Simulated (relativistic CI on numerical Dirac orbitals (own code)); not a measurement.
# Md2+: 4f photoemission

Computed with this model: Dirac-Coulomb-Breit CI, KLI orbitals optimised for each configuration, model QED, multiplet model of photoemission in the sudden approximation, unscaled Slater integrals; configurations [Rn] 5f13 → [Xe] 4f13 5d10 5f13 6s2 6p6; 80 K; Lorentzian 0.35 eV and Gaussian 0.6 eV FWHM. Energies are those of the free ion, without screening or charge transfer. The energies are binding energies and can lie tens of eV above those of solids. S is read from ⟨S²⟩ = S(S + 1).

Field parameters in Wybourne normalisation. The field is a parameter set, without covalency.

free ion: ground-state S = 0.50, centroid 626.93 eV. Peaks (eV, height): 617.6 (90), 619.9 (81), 621.9 (22), 637.5 (100), 638.8 (85).

D4h, B20 = 3510, B40 = -730, B44 = -540, B60 = -240, B64 = 380 cm⁻¹: ground-state S = 0.50, centroid 626.93 eV. Peaks (eV, height): 617.6 (90), 619.9 (74), 622.0 (20), 637.5 (100), 638.9 (81).

Strongest unbroadened transitions for free ion:

| Energy (eV) | Relative strength |
| --- | --- |
| 616.62 | 73.3 |
| 617.13 | 46.5 |
| 617.64 | 100.0 |
| 618.07 | 19.9 |
| 619.72 | 80.5 |
| 620.12 | 57.7 |
| 620.37 | 2.9 |
| 621.20 | 13.5 |
| 621.79 | 7.4 |
| 622.00 | 20.3 |
| 623.91 | 6.6 |
| 637.26 | 71.0 |
| 637.52 | 59.3 |
| 637.74 | 32.4 |
| 638.01 | 13.8 |
| 638.71 | 32.0 |
| 638.89 | 85.5 |
| 639.72 | 17.4 |
